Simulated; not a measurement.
Species: Pa0.5+. Configuration: [Rn] 5f2 6d0.5 7s2 (fractional occupations, a model configuration). Method: scalar-relativistic Kohn-Sham, PBE, spin-unpolarised, spherical densities, point nucleus; computed with a radial shooting solver on a logarithmic mesh with Libxc functionals.

Normalised radial functions P(r) = r R(r), r in bohr:

| r | 5f |
|---|---|
| 0.003176 | 0.0000 |
| 0.003727 | 0.0000 |
| 0.004373 | 0.0000 |
| 0.005132 | 0.0000 |
| 0.006023 | 0.0000 |
| 0.007011 | 0.0000 |
| 0.008228 | 0.0000 |
| 0.009656 | 0.0001 |
| 0.01133 | 0.0002 |
| 0.0133 | 0.0003 |
| 0.0156 | 0.0005 |
| 0.01831 | 0.0009 |
| 0.02149 | 0.0015 |
| 0.02522 | 0.0026 |
| 0.02959 | 0.0045 |
| 0.03473 | 0.0075 |
| 0.04043 | 0.0121 |
| 0.04744 | 0.0198 |
| 0.05568 | 0.0315 |
| 0.06534 | 0.0490 |
| 0.07667 | 0.0742 |
| 0.08998 | 0.1087 |
| 0.1056 | 0.1538 |
| 0.1239 | 0.2087 |
| 0.1454 | 0.2700 |
| 0.1706 | 0.3305 |
| 0.1986 | 0.3770 |
| 0.2331 | 0.4010 |
| 0.2736 | 0.3847 |
| 0.321 | 0.3167 |
| 0.3767 | 0.1928 |
| 0.4421 | 0.0194 |
| 0.5188 | -0.1869 |
| 0.6088 | -0.4011 |
| 0.7145 | -0.5941 |
| 0.8384 | -0.7396 |
| 0.9839 | -0.8217 |
| 1.145 | -0.8388 |
| 1.344 | -0.8014 |
| 1.577 | -0.7213 |
| 1.851 | -0.6145 |
| 2.172 | -0.4969 |
| 2.549 | -0.3828 |
| 2.992 | -0.2821 |
| 3.511 | -0.1992 |
| 4.12 | -0.1341 |
| 4.835 | -0.0848 |
| 5.628 | -0.0511 |
| 6.605 | -0.0277 |
| 7.751 | -0.0135 |
| 9.096 | -0.0058 |
| 10.67 | -0.0021 |
| 12.53 | -0.0007 |

5f: eigenvalue -5.716 eV, 1 radial node at r = 0.449 bohr, <r> = 1.58 bohr, 90 % of the charge inside 2.61 bohr.

The run behind this needed 0.29 s of wall time on one thread (processor not recorded).
